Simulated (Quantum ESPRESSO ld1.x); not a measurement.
The run below uses ld1.x (Quantum ESPRESSO 7.5).

```
 &input
    zed=90.0,
    iswitch=1,
    rel=2,
    dft='REVPBE',
    config='[Rn] 5f1',
    rel_dist='energy',
    verbosity='high',
    lsmall=.true.,
    prefix='ld1',
    max_out_wfc=37,
    file_charge='ld1.rho',
 /
```

Command: `OMP_NUM_THREADS=1 ld1.x < ld1.in > ld1.out`

Output (excerpt):

```
     Program LD1 v.7.5 starts

     --------------------------- All-electron run ----------------------------

     dirac relativistic calculation

     atomic number is 90.00
     dft =REVPBE   lsd =0 sic =0 latt =0  beta=0.20 tr2=1.0E-14
     Exchange-correlation= REVPBE
                           (   1   4   4   4   0   0   0)
     mesh =2139 r(mesh) =  99.90206 a.u. xmin = -8.00 dx = 0.00800
     1 Ry =  13.60569312 eV, c = 137.03599908

     n l j   nl                  e(Ry)          e(Ha)          e(eV)
     Spin orbit split results
     1 0 0.5 1S 1( 2.00)   -8072.898538484   -4036.449269242-109837.3801277
     2 0 0.5 2S 1( 2.00)   -1496.338955199    -748.169477600 -20358.7286324
     2 1 0.5 2P 1( 2.00)   -1441.455624383    -720.727812191 -19612.0028758
     2 1 1.5 2P 1( 4.00)   -1189.003212433    -594.501606216 -16177.2128306
     3 0 0.5 3S 1( 2.00)    -375.880625020    -187.940312510  -5114.1164349
     3 1 0.5 3P 1( 2.00)    -351.049316449    -175.524658225  -4776.2692706
     3 1 1.5 3P 1( 4.00)    -293.222540734    -146.611270367  -3989.4959060
     4 0 0.5 4S 1( 2.00)     -95.448004585     -47.724002293  -1298.6362596
     4 1 0.5 4P 1( 2.00)     -84.354964083     -42.177482041  -1147.7077547
     4 1 1.5 4P 1( 4.00)     -69.454234660     -34.727117330   -944.9730029
     3 2 1.5 3D 1( 4.00)    -253.768232652    -126.884116326  -3452.6926978
     3 2 2.5 3D 1( 6.00)    -241.909277267    -120.954638634  -3291.3433901
     5 0 0.5 5S 1( 2.00)     -22.003280343     -11.001640171   -299.3698800
     5 1 0.5 5P 1( 2.00)     -17.790856557      -8.895428278   -242.0569347
     5 1 1.5 5P 1( 4.00)     -14.387195963      -7.193597982   -195.7477732
     4 2 1.5 4D 1( 4.00)     -51.745384793     -25.872692397   -704.0318260
     4 2 2.5 4D 1( 6.00)     -48.990952755     -24.495476378   -666.5558690
     6 0 0.5 6S 1( 2.00)      -4.758431212      -2.379215606    -64.7417548
     5 2 1.5 5D 1( 4.00)      -8.250542955      -4.125271478   -112.2543555
     5 2 2.5 5D 1( 6.00)      -7.752614152      -3.876307076   -105.4796891
     4 3 2.5 4F 1( 6.00)     -25.764052828     -12.882026414   -350.5377964
     4 3 3.5 4F 1( 8.00)     -25.061959875     -12.530979938   -340.9853351
     6 1 0.5 6P 1( 2.00)      -3.560224513      -1.780112257    -48.4393222
     6 1 1.5 6P 1( 4.00)      -2.992229644      -1.496114822    -40.7113583
     5 3 2.5 5F 1( 1.00)      -1.673180805      -0.836590403    -22.7647846
     5 3 3.5 5F 1( 0.00)      -1.626729408      -0.813364704    -22.1327811
     Averaged results
     1 0     1S 1( 2.00)   -8072.898538484   -4036.449269242-109837.3801277
     2 0     2S 1( 2.00)   -1496.338955199    -748.169477600 -20358.7286324
     2 1     2P 1( 6.00)   -1273.154016416    -636.577008208 -17322.1428457
     3 0     3S 1( 2.00)    -375.880625020    -187.940312510  -5114.1164349
     3 1     3P 1( 6.00)    -312.498132639    -156.249066319  -4251.7536942
     4 0     4S 1( 2.00)     -95.448004585     -47.724002293  -1298.6362596
     4 1     4P 1( 6.00)     -74.421144468     -37.210572234  -1012.5512535
     3 2     3D 1(10.00)    -246.652859421    -123.326429711  -3355.8831132
     5 0     5S 1( 2.00)     -22.003280343     -11.001640171   -299.3698800
     5 1     5P 1( 6.00)     -15.521749495      -7.760874747   -211.1841604
     4 2     4D 1(10.00)     -50.092725570     -25.046362785   -681.5462518
     6 0     6S 1( 2.00)      -4.758431212      -2.379215606    -64.7417548
     5 2     5D 1(10.00)      -7.951785673      -3.975892837   -108.1895556
     4 3     4F 1(14.00)     -25.362856855     -12.681428427   -345.0792471
     6 1     6P 1( 6.00)      -3.181561267      -1.590780633    -43.2873463
     5 3     5F 1( 1.00)      -1.646637150      -0.823318575    -22.4036397

     final scf error:  7.7E-15 reached in  42 iterations

     Etot =  -53071.454282 Ry,  -26535.727141 Ha, -722073.920554 eV

     Ekin =   64377.922721 Ry,   32188.961360 Ha,  875906.260435 eV
     Encl = -136273.328052 Ry,  -68136.664026 Ha,-1854093.082322 eV
     Eh   =   19743.351423 Ry,    9871.675711 Ha,  268621.980676 eV
     Exc  =    -919.400374 Ry,    -459.700187 Ha,  -12509.079343 eV

     normalization and overlap integrals

     s(1S/1S) =  1.000000  <r> =   0.0141  <r2> =    0.0003  r(max) =   0.0085
     LC norm =  0.87871714 + SC norm =  0.12128286 =  1.00000000
     s(2S/2S) =  1.000000  <r> =   0.0584  <r2> =    0.0041  r(max) =   0.0500
     LC norm =  0.97155352 + SC norm =  0.02844648 =  1.00000000
     s(2P/2P) =  1.000000  <r> =   0.0475  <r2> =    0.0028  r(max) =   0.0366
     LC norm =  0.97145494 + SC norm =  0.02854506 =  1.00000000
     s(2P/2P) =  1.000000  <r> =   0.0574  <r2> =    0.0040  r(max) =   0.0447
     LC norm =  0.97566531 + SC norm =  0.02433469 =  1.00000000
     s(3S/3S) =  1.000000  <r> =   0.1520  <r2> =    0.0266  r(max) =   0.1414
     LC norm =  0.99027240 + SC norm =  0.00972760 =  1.00000000
     s(3P/3P) =  1.000000  <r> =   0.1430  <r2> =    0.0240  r(max) =   0.1316
     LC norm =  0.99032733 + SC norm =  0.00967267 =  1.00000000
     s(3P/3P) =  1.000000  <r> =   0.1610  <r2> =    0.0301  r(max) =   0.1484
     LC norm =  0.99156208 + SC norm =  0.00843792 =  1.00000000
     s(4S/4S) =  1.000000  <r> =   0.3314  <r2> =    0.1241  r(max) =   0.3148
     LC norm =  0.99650664 + SC norm =  0.00349336 =  1.00000000
     s(4P/4P) =  1.000000  <r> =   0.3303  <r2> =    0.1243  r(max) =   0.3123
     LC norm =  0.99660969 + SC norm =  0.00339031 =  1.00000000
     s(4P/4P) =  1.000000  <r> =   0.3663  <r2> =    0.1525  r(max) =   0.3465
     LC norm =  0.99708451 + SC norm =  0.00291549 =  1.00000000
     s(3D/3D) =  1.000000  <r> =   0.1390  <r2> =    0.0227  r(max) =   0.1149
     LC norm =  0.99167120 + SC norm =  0.00832880 =  1.00000000
     s(3D/3D) =  1.000000  <r> =   0.1443  <r2> =    0.0243  r(max) =   0.1186
     LC norm =  0.99198442 + SC norm =  0.00801558 =  1.00000000
     s(5S/5S) =  1.000000  <r> =   0.6983  <r2> =    0.5452  r(max) =   0.6625
     LC norm =  0.99891083 + SC norm =  0.00108917 =  1.00000000
     s(5P/5P) =  1.000000  <r> =   0.7294  <r2> =    0.5975  r(max) =   0.6840
     LC norm =  0.99900374 + SC norm =  0.00099626 =  1.00000000
     s(5P/5P) =  1.000000  <r> =   0.8089  <r2> =    0.7344  r(max) =   0.7529
     LC norm =  0.99916196 + SC norm =  0.00083804 =  1.00000000
     s(4D/4D) =  1.000000  <r> =   0.3643  <r2> =    0.1530  r(max) =   0.3329
     LC norm =  0.99729304 + SC norm =  0.00270696 =  1.00000000
     s(4D/4D) =  1.000000  <r> =   0.3752  <r2> =    0.1621  r(max) =   0.3438
     LC norm =  0.99740966 + SC norm =  0.00259034 =  1.00000000
     s(6S/6S) =  1.000000  <r> =   1.5468  <r2> =    2.6672  r(max) =   1.4279
     LC norm =  0.99973850 + SC norm =  0.00026150 =  1.00000000
     s(5D/5D) =  1.000000  <r> =   0.9168  <r2> =    0.9554  r(max) =   0.8222
     LC norm =  0.99934903 + SC norm =  0.00065097 =  1.00000000
     s(5D/5D) =  1.000000  <r> =   0.9457  <r2> =    1.0166  r(max) =   0.8489
     LC norm =  0.99938352 + SC norm =  0.00061648 =  1.00000000
     s(4F/4F) =  1.000000  <r> =   0.3677  <r2> =    0.1589  r(max) =   0.2953
     LC norm =  0.99775376 + SC norm =  0.00224624 =  1.00000000
     s(4F/4F) =  1.000000  <r> =   0.3732  <r2> =    0.1635  r(max) =   0.2977
     LC norm =  0.99780143 + SC norm =  0.00219857 =  1.00000000
     s(6P/6P) =  1.000000  <r> =   1.7237  <r2> =    3.3253  r(max) =   1.5592
     LC norm =  0.99979046 + SC norm =  0.00020954 =  1.00000000
     s(6P/6P) =  1.000000  <r> =   1.9307  <r2> =    4.1689  r(max) =   1.7440
     LC norm =  0.99983177 + SC norm =  0.00016823 =  1.00000000
     s(5F/5F) =  1.000000  <r> =   1.5686  <r2> =    2.9930  r(max) =   1.1597
     LC norm =  0.99975510 + SC norm =  0.00024490 =  1.00000000
     s(5F/5F) =  1.000000  <r> =   1.6054  <r2> =    3.1372  r(max) =   1.1784
     LC norm =  0.99976545 + SC norm =  0.00023455 =  1.00000000

     LC charge = 86.29360061 + SC charge =  0.70639939 = 87.00000000

     ------------------------ End of All-electron run ------------------------
```

Run on one thread of a shared host, so times are rough (Intel(R) Xeon(R) Processor @ 2.60GHz): 0.89 s of CPU time, 2.3 s wall, 42 iterations on 2139 mesh points.
